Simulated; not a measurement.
Input (RI-MP2/def2-TZVPPD):
A basis named .json is the Basis Set Exchange file of that set.

Input:
```yaml
crystal:
  periodic: [false, false, false]
  atoms:
    - {symbol: W, position_ang: [0.00432352, -0.01620327, 0.00235466]}
    - {symbol: H, position_ang: [0.67534237, 1.52778282, 0.42717042]}
    - {symbol: H, position_ang: [-0.32034178, 0.43507741, 1.64420452]}
    - {symbol: H, position_ang: [-0.88043414, -1.41661366, 0.71390872]}
    - {symbol: H, position_ang: [1.63469902, -0.19174819, -0.61143174]}
    - {symbol: H, position_ang: [-0.03956297, 1.07968962, -1.34364703]}
    - {symbol: H, position_ang: [-1.38964281, -0.23514632, -1.00444950]}
basis:
  gaussian:
    orbitals: def2-TZVPPD.json
    fitting: {mean_field: def2-universal-jkfit, correlation: def2-TZVPPD-RIFIT.json}
magnetization: {spin_polarized: false}
correlation: {method: mp2, electrons: outside_noble_gas}
```

Output:

```
Functional definition: HF
integrals: 0.09 GiB planned
335 factors; integrals over basis functions are off by at most 1.1e0 eV
mean field: 0.25 GiB planned
mean field evaluation 1: about -1894.9296 eV, gradient 2.4e1 eV
mean field evaluation 2: about -1895.8667 eV, gradient 1.6e1 eV
mean field evaluation 4: about -1896.5220 eV, gradient 7.8e-1 eV
mean field evaluation 8: about -1896.5323 eV, gradient 2.9e-6 eV
mean field -1896.53232502 eV, -69.6962774287 hartree, gradient 2.9e-6 eV, S^2 0.000000; 0 other end points of the search recorded, 0 dependent functions left out
4 core orbitals not correlated
427 factors; their error is unknown
reference -1896.53232502 eV, -69.6962774287 hartree; 6, 6 occupied and 151, 151 virtual orbitals, 427 factors
second order -7.99922445 eV of doubles, -0.00000000 eV of singles
Total energy: -1904.53154947 eV, -69.9902435051 hartree
```

This state (charge 0, singlet) is run at the relaxed geometry of the species with charge -1 and multiplicity 2.
